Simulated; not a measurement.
Reactions of CH5FGeO2, SMILES `C[O][GeH]([OH])[F]`.

Computed with an electronic-structure code on PBE0-D4/def2-TZVP structures; ΔE is electronic, products minus reactants. CCSD(T)/CBS adds triple-zeta CCSD(T) − MP2 to the extrapolated MP2 energy (def2 sets, frozen cores). This one scheme is used for every species. def2 core potentials past Kr. For Ge, Mo, Sc outer-core shells are correlated without core-valence functions, which leaves a few kJ/mol of doubt a bond. Scalar relativity is left out up to krypton. One conformer a species, not always the lowest.

```tsv
reaction	CCSD/CBS(def2) (eV)
`C[O][GeH]([OH])[F]` + `C[SiH](Cl)CN` → `N[CH2][GeH]([OH])[F]` + `CO[SiH](C)Cl`	-0.56
`C[O][GeH]([OH])[F]` + `[CH3][Ge]([F])([F])[C]#N` → `C[O][GeH]([F])[C]#N` + `[CH3][Ge]([OH])([F])[F]`	-0.05
`C[O][GeH]([OH])[F]` + `[F][Sc]([F])[Cl]` → `C[O][GeH]([OH])[Cl]` + `[F][Sc]([F])[F]`	-0.10
`C[O][GeH]([OH])[F]` + CH₃NH₂ → `N[CH2][GeH]([OH])[F]` + CH₃OH	0.63
`C[O][GeH]([OH])[F]` + `BS[SiH3]` → `[OH][GeH]([F])[S][SiH3]` + `BOC`	-0.71
`C[O][GeH]([OH])[F]` + `NB(S)Cl` → `C[O][Ge]([OH])([F])[Cl]` + `NBS`	0.05
`C[O][GeH]([OH])[F]` + HCl → `C[O][GeH]([F])[Cl]` + H₂O	-0.28
`C[O][GeH]([OH])[F]` + `C=COCO` → `C=COCOC` + `[OH][GeH]([OH])[F]`	-0.19
`C[O][GeH]([OH])[F]` + `NC(O)O` → `CNC(O)O` + `[OH][GeH]([OH])[F]`	-0.21
`C[O][GeH]([OH])[F]` + `[O]=[Mo](=[O])([OH])[F]` → `C[O][GeH]([OH])[OH]` + `[O]=[Mo](=[O])([F])[F]`	0.13
```

Problem. Give the CCSD(T)/CBS values in the same order. (Best estimate.)

Solution. The program gave: -0.54, -0.05, -0.12, 0.63, -0.71, 0.06, -0.28, -0.19, -0.21, 0.12 eV.

Largest T1 diagnostic: 0.025, for `[O]=[Mo](=[O])([OH])[F]`.

Wall times of runs on species here (2 to 14 atoms): PBE0-D4/def2-TZVP relaxation (28 runs), 0.65 to 79 s each on 2 to 4 threads, plus one NVIDIA H100 GPU for 3 of the runs; PBE0-D4/def2-TZVP vibrational analysis (21 runs), 0.8 s to 3.4 min each on 2 to 4 threads. They ran on various AMD EPYC, Arm Neoverse and Intel Xeon processors (where recorded). Some hosts and some GPUs were shared, so the times are rough. The program was a development build.
